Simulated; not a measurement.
Problem. Isoelectronic series with 11 electrons, each ion in its NIST ground configuration. Method: Dirac Kohn-Sham, PBE, spin-unpolarised, spherical densities, finite nucleus; Fermi nuclear charge, rms radius of each element as measured or else 0.836 A^(1/3) + 0.57 fm; computed with a radial shooting solver on a logarithmic mesh with Libxc functionals. Total energies (hartree) and orbital eigenvalues (eV) (* marks an orbital that is empty in some or all of the ions):

ion    configuration  E (hartree)     3d3/2*     3p3/2*     3p1/2*      3s1/2      2p3/2      2p1/2      2s1/2
K8+         [Ne] 3s1   -580.13210  -119.5032  -146.3296  -146.8402  -165.8329  -444.2738  -447.2498  -517.2501
Br24+       [Ne] 3s1  -2230.60436  -959.3425  -1032.334  -1044.150  -1096.520  -2595.008  -2644.339  -2803.947
Tc32+       [Ne] 3s1  -3479.69987  -1674.732  -1770.632  -1801.633  -1871.726  -4329.813  -4452.893  -4660.955
Sb40+       [Ne] 3s1  -5028.17463  -2589.529  -2708.630  -2776.764  -2865.696  -6508.738  -6770.822  -7030.899
Pr48+       [Ne] 3s1   -6894.1138  -3706.799  -3849.529  -3982.750  -4091.987  -9136.742  -9638.115  -9954.831
Ho56+       [Ne] 3s1   -9101.4220  -5030.431  -5197.312  -5437.302  -5568.685  -12219.98  -13108.73  -13487.87
Re64+       [Ne] 3s1  -11681.9636  -6565.145  -6756.772  -7164.126  -7319.931  -15765.78  -17255.71  -17704.41
Bi72+       [Ne] 3s1  -14678.4844  -8316.548  -8533.556  -9195.299  -9378.119  -19782.73  -22179.35  -22705.71
Pa80+       [Ne] 3s1  -18149.4807  -10291.20  -10534.21  -11575.19  -11787.43  -24280.60  -28020.98  -28632.21
Es88+       [Ne] 3s1  -22177.5632  -12496.69  -12766.24  -14367.25  -14609.70  -29270.34  -34987.35  -35684.51

Estimate the row of Co16+ ([Ne] 3s1).

Solution. E (hartree) -1267.36125; 3d3/2* -441.1892; 3p3/2* -491.3469; 3p1/2* -494.6905; 3s1/2 -530.1381; 2p3/2 -1300.587; 2p1/2 -1315.917; 2s1/2 -1429.746.

Run times: 11 timed runs behind this took 0.07 to 0.09 s of wall time each (median 0.08 s), on one thread (processor not recorded).
